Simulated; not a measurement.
Consider the ligand exchange at the Si–C bond: `CSC[SiH2]O` + `[NH2][GeH2][OH]` → `O[SiH2][NH][GeH2][OH]` + `CSC`.

Calculated with an electronic-structure code (gas phase, PBE0-D4/def2-TZVP geometries, no zero-point term in ΔE). CCSD(T)/CBS is the MP2 limit (def2-TZVPP, def2-QZVPP) plus CCSD(T) − MP2 in def2-TZVPP, frozen cores. DFT in def2-TZVPP. For Ge outer-core shells are correlated without core-valence functions, which leaves a few kJ/mol of doubt a bond. Scalar relativity is left out up to krypton. Each species was taken in one conformer, which may not be the lowest.

Q: Is it downhill or uphill in electronic energy at CCSD(T)/CBS, and by how much? (Estimate.)

A: Computed: Downhill: ΔE = -20.1 kcal/mol.

Q: What do these levels give: r2SCAN-D4, PBE0-D4, SCS-MP2/def2-TZVPP, SCS-MP2/def2-QZVPP, MP2/CBS(def2), CCSD/CBS(def2)? (An estimate is asked.)

A: Computed: r2SCAN-D4 -19.7, PBE0-D4 -18.8, SCS-MP2/def2-TZVPP -21.1, SCS-MP2/def2-QZVPP -20.9, MP2/CBS(def2) -20.3, CCSD/CBS(def2) -20.4 kcal/mol.

Largest T1 diagnostic among the species: 0.012.

From PBE to PBE0 (25 % exact exchange), in def2-TZVPP and without D4, ΔE moves by −1.0 kcal/mol. In def2-TZVPP, CCSD(T) changes the Hartree–Fock value by +2.3 kcal/mol (the triples alone add +0.4 kcal/mol) and MP2 changes it by +2.1 kcal/mol.

Wall-clock times of runs on species here (8 to 13 atoms): PBE0-D4/def2-TZVPP single point (4 runs), 2 to 4.3 s each on 2 to 4 threads, plus one NVIDIA H100 GPU for one of the runs; PBE0-D4/def2-TZVP vibrational analysis (3 runs), 67 s to 3.4 min each on 2 to 4 threads. They ran on AMD EPYC 7R13 or Arm Neoverse V1 (where recorded). Some hosts and some GPUs were shared, so the times are rough. The program was a development build.
